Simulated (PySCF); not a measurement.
B2(mu-H)2(H)4 (B2H6), SMILES B.B (of the two monomers; the molecule is their bridged dimer), neutral, multiplicity 1. Atoms are numbered in the order given.

```xyz
8

B      0.0000     0.0000     0.8791
B      0.0000     0.0000    -0.8791
H      0.9741     0.0000     0.0000
H      0.0000     1.0363     1.4565
H      0.0000    -1.0363     1.4565
H     -0.9741     0.0000     0.0000
H      0.0000     1.0363    -1.4565
H      0.0000    -1.0363    -1.4565
```

Coordinates come from a B3LYP-D3(BJ)/def2-TZVP optimisation. The isomer is the one that the SMILES or the coordinates give; other isomers of the formula were not compared.

Computed with TDDFT-M06-2X/def2-TZVPD (PySCF).

Vertical excitations. The molecule is in vacuum. State labels are in the subgroup D2h.

```json
[
 {"state": "S1", "symmetry": "B1g", "energy (eV)": "6.75", "λ (nm)": "184", "f": "0.000", "main pairs": "HOMO→LUMO 97 %"},
 {"state": "S2", "symmetry": "B2g", "energy (eV)": "7.79", "λ (nm)": "159", "f": "0.000", "main pairs": "HOMO−1→LUMO 96 %"},
 {"state": "S3", "symmetry": "Au", "energy (eV)": "8.40", "λ (nm)": "148", "f": "0.000", "main pairs": "HOMO−2→LUMO 95 %"},
 {"state": "S4", "symmetry": "B3g", "energy (eV)": "8.48", "λ (nm)": "146", "f": "0.000", "main pairs": "HOMO→LUMO+1 94 %"},
 {"state": "S5", "symmetry": "B2u", "energy (eV)": "9.24", "λ (nm)": "134", "f": "0.075", "main pairs": "HOMO→LUMO+2 92 %"},
 {"state": "S6", "symmetry": "B3g", "energy (eV)": "9.50", "λ (nm)": "130", "f": "0.000", "main pairs": "HOMO→LUMO+3 90 %"},
 {"state": "S7", "symmetry": "Ag", "energy (eV)": "9.72", "λ (nm)": "128", "f": "0.000", "main pairs": "HOMO−1→LUMO+1 90 %"},
 {"state": "S8", "symmetry": "B1u", "energy (eV)": "9.88", "λ (nm)": "125", "f": "0.339", "main pairs": "HOMO−3→LUMO 61 %, HOMO→LUMO+5 32 %"},
 {"state": "S9", "symmetry": "Au", "energy (eV)": "10.00", "λ (nm)": "124", "f": "0.000", "main pairs": "HOMO→LUMO+4 97 %"},
 {"state": "S10", "symmetry": "B2u", "energy (eV)": "10.29", "λ (nm)": "120", "f": "0.038", "main pairs": "HOMO−2→LUMO+1 85 %"},
 {"state": "T1", "symmetry": "B1g", "energy (eV)": "6.46", "λ (nm)": "192", "f": "0", "main pairs": "HOMO→LUMO 96 %"},
 {"state": "T2", "symmetry": "B2g", "energy (eV)": "7.41", "λ (nm)": "167", "f": "0", "main pairs": "HOMO−1→LUMO 95 %"},
 {"state": "T3", "symmetry": "Au", "energy (eV)": "8.10", "λ (nm)": "153", "f": "0", "main pairs": "HOMO−2→LUMO 93 %"},
 {"state": "T4", "symmetry": "B3g", "energy (eV)": "8.37", "λ (nm)": "148", "f": "0", "main pairs": "HOMO→LUMO+1 91 %"}
]
```
Triplets are in the Tamm–Dancoff approximation, which puts them higher than full response would, so one can lie above its singlet here.
